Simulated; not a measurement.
Breaking the Ga1–H2 bond in FGaH2 (SMILES [F][GaH2]) (multiplicity 1 held, fragments rigid). Energies count from the point at 1.556 Å.
Geometry at that point (charge 0, multiplicity 1):
| atom | x (Å) | y (Å) | z (Å) |
|---|---|---|---|
| Ga | -0.1531 | -0.2983 | 0.0991 |
| H | 0.6238 | -1.0578 | 1.2132 |
| H | -1.4763 | -0.6025 | -0.6615 |
| F | 0.6222 | 1.2119 | -0.4027 |

Restricted levels (R-, RO-) in cc, def2 and unpolarised 6-31G sets keep to the state of the molecule at rest. U- levels take the lowest unrestricted solution at each point, which mixes spins at long bonds. Levels need not reach the same state.

Cores are frozen in the correlated methods. Filled d and f shells under p-block atoms count as core.

Programs: an electronic-structure code (Gaussian basis) for Hartree–Fock, density functionals and correlated methods.

Q: One of these levels gives 484.3 kJ/mol for the energy at R = 4.980 Å. Which?
A) R-r2SCAN/cc-pVTZ
B) R-CCSD(T)/cc-pVTZ
C) U-SCS-MP2/cc-pVTZ
D) R-PBE/cc-pVTZ

A: A, R-r2SCAN/cc-pVTZ. The others give 442.0 (R-PBE/cc-pVTZ), 345.9 (U-SCS-MP2/cc-pVTZ), 318.9 (R-CCSD(T)/cc-pVTZ). At this length restricted CCSD(T) has broken down and falls below U-CCSD(T) in the same basis, so its value is a failure of the method and not the bond's true energy.

Doubts at one or more of the structures used: a restricted determinant that unrestricted orbitals would lower (R-PBE/cc-pVTZ, R-r2SCAN/cc-pVTZ, R-CCSD(T)/cc-pVTZ); a spin-contaminated determinant (U-SCS-MP2/cc-pVTZ); other coupled-cluster roots lie near (R-CCSD(T)/cc-pVTZ); T1 above 0.05 (R-CCSD(T)/cc-pVTZ).

The program is an electronic-structure code.
